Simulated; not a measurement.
## Nudged elastic band run: AlBrClF2H

The input (input.yaml):

```yaml
crystal:
  periodic: [false, false, false]
  atoms:
    - { symbol: Al, position_ang: [0.001558, 0.075138, 0.147005] }
    - { symbol: Cl, position_ang: [-0.016695, 0.831137, 2.098693] }
    - { symbol: F, position_ang: [1.406382, 0.092886, -0.701117] }
    - { symbol: F, position_ang: [-1.40492, 0.004191, -0.695554] }
    - { symbol: Br, position_ang: [0.083945, -2.626505, 0.821223] }
    - { symbol: H, position_ang: [0.107328, -2.404746, 2.21655] }
basis:
  gaussian: { orbitals: def2-SVP }
hamiltonian:
  xc: hf
neb:
  order_check: false
  images: 7
  f_tol: 0.03
  max_iterations: 60
  final_atoms:
    - { symbol: Al, position_ang: [0.02084294, -0.56217936, -0.18959298] }
    - { symbol: Cl, position_ang: [0.01750671, 0.06617986, 2.34165764] }
    - { symbol: F, position_ang: [1.40240847, 0.23880018, -0.57001198] }
    - { symbol: F, position_ang: [-1.4115596, 0.15285538, -0.55263325] }
    - { symbol: Br, position_ang: [0.09048822, -2.80240282, 0.04257602] }
    - { symbol: H, position_ang: [0.05791126, -1.12115224, 2.81480454] }
  initial_path:
    images:
      - { positions_ang: [[0.001558, 0.075138, 0.147005], [-0.016695, 0.831137, 2.098693], [1.406382, 0.092886, -0.701117], [-1.40492, 0.004191, -0.695554], [0.083945, -2.626505, 0.821223], [0.107328, -2.404746, 2.21655]] }
      - { positions_ang: [[0.00027978, 0.05623624, 0.11017529], [-0.01249789, 0.6235816, 2.21894055], [1.41947086, 0.07087177, -0.73768411], [-1.42074926, 0.00147474, -0.73247557], [0.09322168, -2.61209001, 0.82976453], [0.09787283, -2.16797333, 2.19807931]] }
      - { positions_ang: [[-0.00099845, 0.03733447, 0.07334558], [-0.00830077, 0.41602619, 2.33918811], [1.43255971, 0.04885753, -0.77425123], [-1.43657852, -0.00124151, -0.76939714], [0.10249836, -2.59767502, 0.83830607], [0.08841767, -1.93120066, 2.17960861]] }
      - { positions_ang: [[-0.00227667, 0.01843271, 0.03651587], [-0.00410366, 0.20847079, 2.45943566], [1.44564857, 0.0268433, -0.81081834], [-1.45240778, -0.00395777, -0.80631871], [0.11177504, -2.58326004, 0.8468476], [0.0789625, -1.69442799, 2.16113792]] }
      - { positions_ang: [[-0.0035549, -0.00046905, -0.00031384], [9.345e-05, 0.00091538, 2.57968321], [1.45873743, 0.00482906, -0.84738546], [-1.46823703, -0.00667403, -0.84324028], [0.12105172, -2.56884505, 0.85538914], [0.06950733, -1.45765532, 2.14266723]] }
      - { positions_ang: [[0.00254456, -0.14089663, -0.04763362], [0.00444677, 0.0172315, 2.52017682], [1.44465519, 0.06332184, -0.77804209], [-1.45406768, 0.03320833, -0.77058852], [0.11341085, -2.62723449, 0.65218586], [0.06660831, -1.37352955, 2.31070156]] }
      - { positions_ang: [[0.00864402, -0.28132421, -0.09495341], [0.00880008, 0.03354762, 2.46067043], [1.43057295, 0.12181462, -0.70869872], [-1.43989832, 0.07309068, -0.69793676], [0.10576997, -2.68562393, 0.44898258], [0.06370929, -1.28940378, 2.47873588]] }
      - { positions_ang: [[0.01474348, -0.42175179, -0.14227319], [0.0131534, 0.04986374, 2.40116404], [1.41649071, 0.1803074, -0.63935535], [-1.42572896, 0.11297303, -0.62528501], [0.0981291, -2.74401338, 0.2457793], [0.06081027, -1.20527801, 2.64677021]] }
      - { positions_ang: [[0.02084294, -0.56217936, -0.18959298], [0.01750671, 0.06617986, 2.34165764], [1.40240847, 0.23880018, -0.57001198], [-1.4115596, 0.15285538, -0.55263325], [0.09048822, -2.80240282, 0.04257602], [0.05791126, -1.12115224, 2.81480454]] }
```

Run as:

```bash
$ dft run input.yaml --threads 2 --pin off --max-ram 3072MiB --backend cpu --events-out ev --progress --plain --runs-dir out
```

Output, in part (warnings, iteration lines, the closing report on the highest movable image, with atoms numbered from 0):

```
NEB end point (image 0): max|allowed force component| = 1.671e-2 eV/Å (the criterion of neb.relax_end_points is 1.000e-2)
NEB end point (image 8): max|allowed force component| = 1.287e-2 eV/Å (the criterion of neb.relax_end_points is 1.000e-2)
NEB iter   1: max|band force component| = 2.759e0 eV/Å  barrier→ = 1.9566 eV  barrier← = 1.9963 eV  Δτ_max = 0.2000 Å  (317 SCF iters)
NEB iter   2: max|band force component| = 1.333e0 eV/Å  barrier→ = 1.1456 eV  barrier← = 1.1853 eV  Δτ_max = 0.1633 Å  (224 SCF iters)
NEB iter   3: max|band force component| = 1.275e0 eV/Å  barrier→ = 0.9373 eV  barrier← = 0.9770 eV  Δτ_max = 0.0986 Å  (225 SCF iters)
NEB iter   4: max|band force component| = 9.072e-1 eV/Å  barrier→ = 0.8515 eV  barrier← = 0.8912 eV  Δτ_max = 0.0569 Å  (229 SCF iters)
NEB iter   5: max|band force component| = 5.031e-1 eV/Å  barrier→ = 0.8367 eV  barrier← = 0.8764 eV  Δτ_max = 0.0154 Å  (229 SCF iters)
NEB iter   6: max|band force component| = 3.392e-1 eV/Å  barrier→ = 0.8253 eV  barrier← = 0.8650 eV  CI = image 4  Δτ_max = 0.0241 Å  (225 SCF iters)
NEB iter   7: max|band force component| = 1.008e-1 eV/Å  barrier→ = 0.8194 eV  barrier← = 0.8591 eV  CI = image 4  Δτ_max = 0.0171 Å  (231 SCF iters)
NEB iter   8: max|band force component| = 8.954e-2 eV/Å  barrier→ = 0.8162 eV  barrier← = 0.8559 eV  CI = image 4  Δτ_max = 0.0556 Å  (218 SCF iters)
NEB iter   9: max|band force component| = 1.140e0 eV/Å  barrier→ = 0.8157 eV  barrier← = 0.8554 eV  CI = image 4  Δτ_max = 0.0275 Å  (216 SCF iters)
NEB iter  10: max|band force component| = 4.493e-1 eV/Å  barrier→ = 0.8157 eV  barrier← = 0.8554 eV  CI = image 4  Δτ_max = 0.0548 Å  (193 SCF iters)
NEB iter  11: max|band force component| = 4.695e-1 eV/Å  barrier→ = 0.8156 eV  barrier← = 0.8553 eV  CI = image 4  Δτ_max = 0.0274 Å  (199 SCF iters)
NEB iter  12: max|band force component| = 1.289e-1 eV/Å  barrier→ = 0.8156 eV  barrier← = 0.8553 eV  CI = image 4  Δτ_max = 0.0234 Å  (193 SCF iters)
NEB iter  13: max|band force component| = 8.650e-2 eV/Å  barrier→ = 0.8156 eV  barrier← = 0.8553 eV  CI = image 4  Δτ_max = 0.0032 Å  (169 SCF iters)
NEB iter  14: max|band force component| = 6.614e-2 eV/Å  barrier→ = 0.8156 eV  barrier← = 0.8553 eV  CI = image 4  Δτ_max = 0.0030 Å  (152 SCF iters)
NEB iter  15: max|band force component| = 2.509e-2 eV/Å  barrier→ = 0.8156 eV  barrier← = 0.8553 eV  CI = image 4  Δτ_max = 0.0000 Å  (399 SCF iters)
Total energy: -94499.82423202 eV, -3472.8044862454 hartree
Atom 0 at     0.015643    -0.308426     0.058730 Å, force    -0.000027     0.000071     0.000025 eV/Å
Atom 1 at     0.012878     0.165178     2.269053 Å, force    -0.000014    -0.000022    -0.000017 eV/Å
Atom 2 at     1.425161     0.126295    -0.654403 Å, force     0.000069     0.000005    -0.000028 eV/Å
Atom 3 at    -1.424762     0.040626    -0.639612 Å, force    -0.000051     0.000019    -0.000023 eV/Å
Atom 4 at     0.089406    -2.629505     0.832539 Å, force     0.000004    -0.000095     0.000014 eV/Å
Atom 5 at     0.059272    -1.422066     2.020493 Å, force     0.000019     0.000023     0.000028 eV/Å
Dipole moment:     0.011281    -0.300108     0.435608 e Å
```

It converged. A vibrational analysis at the climbing image gives one clearly imaginary mode, 1230i cm⁻¹: a first-order saddle point. The orbitals stay closed-shell, which can raise the energy where a bond breaks towards radicals; this wasn't checked here.

Final band (atoms are numbered from 1 in the order of the input):

```json
{"image": "0", "path coordinate (Å)": "0.00", "energy (kJ/mol)": "0.0", "Al1–Cl2 (Å)": "2.09", "Br5–H6 (Å)": "1.41", "Al1–Br5 (Å)": "2.79"}
{"image": "1", "path coordinate (Å)": "0.33", "energy (kJ/mol)": "3.2", "Al1–Cl2 (Å)": "2.10", "Br5–H6 (Å)": "1.41", "Al1–Br5 (Å)": "2.74"}
{"image": "2", "path coordinate (Å)": "0.66", "energy (kJ/mol)": "15.5", "Al1–Cl2 (Å)": "2.12", "Br5–H6 (Å)": "1.42", "Al1–Br5 (Å)": "2.69"}
{"image": "3", "path coordinate (Å)": "0.99", "energy (kJ/mol)": "44.6", "Al1–Cl2 (Å)": "2.17", "Br5–H6 (Å)": "1.47", "Al1–Br5 (Å)": "2.57"}
{"image": "4", "path coordinate (Å)": "1.31", "energy (kJ/mol)": "78.7", "Al1–Cl2 (Å)": "2.26", "Br5–H6 (Å)": "1.69", "Al1–Br5 (Å)": "2.45"}
{"image": "5", "path coordinate (Å)": "1.63", "energy (kJ/mol)": "43.7", "Al1–Cl2 (Å)": "2.38", "Br5–H6 (Å)": "2.05", "Al1–Br5 (Å)": "2.36"}
{"image": "6", "path coordinate (Å)": "1.95", "energy (kJ/mol)": "12.9", "Al1–Cl2 (Å)": "2.50", "Br5–H6 (Å)": "2.43", "Al1–Br5 (Å)": "2.29"}
{"image": "7", "path coordinate (Å)": "2.26", "energy (kJ/mol)": "-0.5", "Al1–Cl2 (Å)": "2.56", "Br5–H6 (Å)": "2.82", "Al1–Br5 (Å)": "2.27"}
{"image": "8", "path coordinate (Å)": "2.58", "energy (kJ/mol)": "-3.8", "Al1–Cl2 (Å)": "2.61", "Br5–H6 (Å)": "3.24", "Al1–Br5 (Å)": "2.25"}
```

Run time: 2.6 min on 2 threads of Arm Neoverse V1, with other jobs on the host, peak memory 0.22 GiB.
